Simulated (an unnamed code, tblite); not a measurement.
Removing and adding an electron: Co(NCS)2(THF)2 (C10H16CoN2O2S2). Charge 0, multiplicity 2. Geometry: PBE-D4/def2-SVP. The unnamed code, gas phase; energy differences of separate SCF runs; the oxidised species was run as a singlet alone; the reduced species was run as a singlet alone.

```xyz
33

Co    0.4664   -0.9168    0.4358
N     0.4383   -2.6352   -0.1431
C     0.3962   -3.6327   -0.8131
S     0.2960   -4.9610   -1.7209
N     1.4728   -1.1256    1.9298
C     1.9667   -1.0163    3.0206
S     2.6476   -0.8300    4.4698
O    -0.0582    0.8982    1.0532
C     0.9660    1.9166    0.8297
C     0.7068    2.9684    1.9013
C     0.2228    2.1099    3.0804
C    -0.6451    1.0651    2.3882
H     0.8524    2.2704   -0.2133
H     1.9626    1.4420    0.9555
H     1.6166    3.5543    2.1340
H    -0.0835    3.6759    1.5735
H     1.0769    1.6180    3.5910
H    -0.3435    2.6880    3.8360
H    -0.6467    0.0790    2.8876
H    -1.6908    1.4088    2.2354
O    -0.2326   -0.3226   -1.3273
C    -1.6711   -0.5232   -1.4899
C    -1.8749   -0.6689   -2.9930
C    -0.5894   -1.3941   -3.4204
C     0.4684   -0.7201   -2.5540
H    -2.1764    0.3478   -1.0295
H    -1.9572   -1.4493   -0.9470
H    -2.7948   -1.2360   -3.2325
H    -1.9493    0.3274   -3.4771
H    -0.6450   -2.4765   -3.1807
H    -0.3706   -1.2915   -4.5008
H     1.3068   -1.3822   -2.2701
H     0.8658    0.2123   -3.0096
```

The xTB rows come from tblite. Single mean-field runs in def2-TZVP are fitted with def2-universal-jkfit. At PBE0-D4/def2-TZVP a quartet of charge 0 lies 1.17 eV below the doublet, each at its own geometry.

```tsv
level	−HOMO (eV)	vertical IE (eV)	−LUMO (eV)	vertical EA (eV)	HOMO–LUMO gap (eV)	IE − EA (eV)	remarks
GFN1-xTB	–	12.18	–	7.14	–	5.04	–
GFN2-xTB	–	11.45	–	6.88	–	4.58	–
BLYP-D4/def2-TZVP	4.68	–	3.86	1.64	0.81	–	HOMO above zero (-1 singlet)
```

Question: Estimate the rows for PBE-D4/def2-TZVP, B97M-V/def2-TZVP, PBE0-D4/def2-TZVP.

Answer: 
| level | −HOMO (eV) | vertical IE (eV) | −LUMO (eV) | vertical EA (eV) | HOMO–LUMO gap (eV) | IE − EA (eV) | remarks |
| --- | --- | --- | --- | --- | --- | --- | --- |
| PBE-D4/def2-TZVP | 4.82 | – | 4.02 | 1.74 | 0.80 | – | HOMO above zero (-1 singlet) |
| B97M-V/def2-TZVP | 5.26 | – | 3.45 | 1.33 | 1.80 | – | HOMO above zero (-1 singlet), spin-contaminated (⟨S²⟩ 0.84) (doublet) |
| PBE0-D4/def2-TZVP | 6.14 | – | 2.20 | 1.28 | 3.94 | – | spin-contaminated (⟨S²⟩ 0.90) (doublet) |

Run but left out: PBE-D4/def2-TZVP, BLYP-D4/def2-TZVP (charge +1 singlet: an occupied level 0.09 to 0.16 eV above an empty one); r2SCAN-D4/def2-TZVP, r2SCANh-D4/def2-TZVP (doublet: ⟨S²⟩ 1.06 to 1.10, where a pure state has 0.75); B97M-V/def2-TZVP, PBE0-D4/def2-TZVP (charge +1 singlet: restricted singlet whose occupied levels cross empty ones at other levels, untested at these). At PBE0-D4/def2-TZVP the highest occupied level of the doublet has β spin (-6.05 eV), and emptying it gives a triplet, which wasn't run; the ionisation energy to the singlet shown is then probably not the lowest one.  A HOMO above zero means that the electron is unbound at that level or that self-interaction error raises the level; the energy of removing that electron tells which. HOMO and LUMO are the levels of the spin that leaves or enters (xTB has no such levels and no spin-polarisation term). Other spin states of the ions may lie lower, which would lower the ionisation energy or raise the affinity. Raw xTB energy differences between charge states are shifted by several eV; the methods need an empirical correction for them. Sets without diffuse functions give affinities that are too small.

Wall times with 33 atoms in the input: PBE-D4/def2-TZVP single point in the unnamed code (2 runs), 4.7 to 9.5 s each on one NVIDIA H100 GPU, with 2 threads; BLYP-D4/def2-TZVP single point in the unnamed code (2 runs), 10 to 11 s each on one NVIDIA H100 GPU, with 2 threads; PBE0-D4/def2-TZVP single point in the unnamed code (2 runs), 6.5 to 41 s each on one NVIDIA H100 GPU, with 2 threads; B97M-V/def2-TZVP single point in the unnamed code (2 runs), 20 to 47 s each on one NVIDIA H100 GPU, with 2 threads. They ran on 2 threads of AMD EPYC 7R13, plus one NVIDIA H100 GPU. The hosts and some GPUs were shared, and the unnamed code was a development build.
